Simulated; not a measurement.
Np4+, configuration [Hg] 5f3 6p5 6d1 (not the ground configuration).

All-electron calculation, scalar-relativistic Kohn-Sham, LDA (Slater exchange, VWN5 correlation), spin-polarised, spherical densities, finite nucleus; open shells are filled with parallel spins first (spin-orbit coupling, left out, can overturn this in heavy ions); Fermi nuclear charge, rms radius 5.7436 fm. Program: a radial shooting solver on a logarithmic mesh with Libxc functionals.

Energy parts (Ry):
total: -57461.2034
kinetic: 67768.8085
electron-nucleus: -145383.4748
Hartree: 21084.5492
exchange-correlation: -931.0864

Orbitals (lengths in bohr, moments of r in powers of bohr; r(90%) holds 90 % of the orbital's charge):
| orbital | occ. | eigenvalue (Ry) | r(90%) | <1/r> | <r^4> | <r^2> |
|---|---|---|---|---|---|---|
| 1s up | 1 | -8744.834 | 0.0249 | 124.9 | 1.854e-07 | 0.0002543 |
| 1s down | 1 | -8744.830 | 0.0249 | 124.9 | 1.854e-07 | 0.0002543 |
| 2s up | 1 | -1644.759 | 0.0882 | 29.45 | 0.00002525 | 0.003793 |
| 2s down | 1 | -1644.753 | 0.0882 | 29.45 | 0.00002525 | 0.003793 |
| 2p up | 3 | -1363.475 | 0.0862 | 24.48 | 0.00002318 | 0.003406 |
| 2p down | 3 | -1363.470 | 0.0862 | 24.48 | 0.00002318 | 0.003406 |
| 3s up | 1 | -419.1825 | 0.214 | 10.85 | 0.0008903 | 0.02429 |
| 3s down | 1 | -419.1559 | 0.214 | 10.85 | 0.0008903 | 0.02429 |
| 3p up | 3 | -341.2687 | 0.224 | 9.454 | 0.001068 | 0.02613 |
| 3p down | 3 | -341.2411 | 0.224 | 9.454 | 0.001068 | 0.02613 |
| 3d up | 5 | -274.4290 | 0.211 | 8.763 | 0.0008252 | 0.02177 |
| 3d down | 5 | -274.4058 | 0.211 | 8.763 | 0.0008252 | 0.02177 |
| 4s up | 1 | -109.8299 | 0.450 | 4.742 | 0.01791 | 0.1119 |
| 4s down | 1 | -109.8071 | 0.450 | 4.741 | 0.01791 | 0.1119 |
| 4p up | 3 | -84.36656 | 0.490 | 4.161 | 0.02498 | 0.1309 |
| 4p down | 3 | -84.34487 | 0.490 | 4.161 | 0.02496 | 0.1309 |
| 4d up | 5 | -59.03597 | 0.521 | 3.760 | 0.03128 | 0.1427 |
| 4d down | 5 | -59.01223 | 0.521 | 3.760 | 0.03124 | 0.1426 |
| 4f up | 7 | -32.31497 | 0.538 | 3.419 | 0.03539 | 0.1411 |
| 4f down | 7 | -32.28389 | 0.537 | 3.419 | 0.03530 | 0.1410 |
| 5s up | 1 | -27.05653 | 0.921 | 2.150 | 0.3172 | 0.4760 |
| 5s down | 1 | -26.96215 | 0.919 | 2.154 | 0.3154 | 0.4747 |
| 5p up | 3 | -19.10440 | 1.04 | 1.854 | 0.5231 | 0.6058 |
| 5p down | 3 | -18.98729 | 1.04 | 1.858 | 0.5190 | 0.6036 |
| 5d up | 5 | -10.81222 | 1.25 | 1.543 | 1.050 | 0.8364 |
| 5d down | 5 | -10.66827 | 1.24 | 1.548 | 1.038 | 0.8315 |
| 5f up | 3 | -3.30641 | 1.96 | 1.037 | 6.332 | 1.868 |
| 5f down | 0 | -3.12768 | 1.97 | 1.040 | 6.490 | 1.876 |
| 6s up | 1 | -6.64137 | 1.98 | 0.9432 | 6.715 | 2.186 |
| 6s down | 1 | -6.44740 | 1.98 | 0.9427 | 6.771 | 2.191 |
| 6p up | 3 | -4.59758 | 2.38 | 0.7728 | 14.01 | 3.134 |
| 6p down | 2 | -4.41376 | 2.40 | 0.7683 | 14.43 | 3.173 |
| 6d up | 1 | -2.60050 | 3.23 | 0.5656 | 46.73 | 5.651 |
| 6d down | 0 | -2.45774 | 3.31 | 0.5530 | 51.33 | 5.894 |
| 6f up | 0 | -1.20137 | 5.53 | 0.3377 | 394.4 | 16.39 |
| 6f down | 0 | -1.14948 | 5.77 | 0.3201 | 467.7 | 17.88 |
| 7s up | 0 | -2.38611 | 4.06 | 0.4409 | 120.8 | 9.412 |
| 7s down | 0 | -2.29248 | 4.15 | 0.4308 | 131.1 | 9.789 |
| 7p up | 0 | -1.81058 | 4.87 | 0.3690 | 247.9 | 13.46 |
| 7p down | 0 | -1.74537 | 4.99 | 0.3587 | 273.5 | 14.14 |
| 7d up | 0 | -1.19447 | 6.50 | 0.2812 | 783.3 | 23.84 |
| 7d down | 0 | -1.16025 | 6.67 | 0.2737 | 870.8 | 25.15 |

The highest occupied level is 6d up at -35.382 eV. The configuration is held as typed, so some empty levels lie below it. The electron density at the nucleus is 7.433e+06 e/bohr^3 (large components only). Summed over all electrons, <r^2> = 49.16 bohr^2, which gives a Langevin (diamagnetic) susceptibility term of -38.9 x 10^-6 cm^3/mol.

Cost: the run behind this needed 0.46 s of wall time on one thread (processor not recorded).
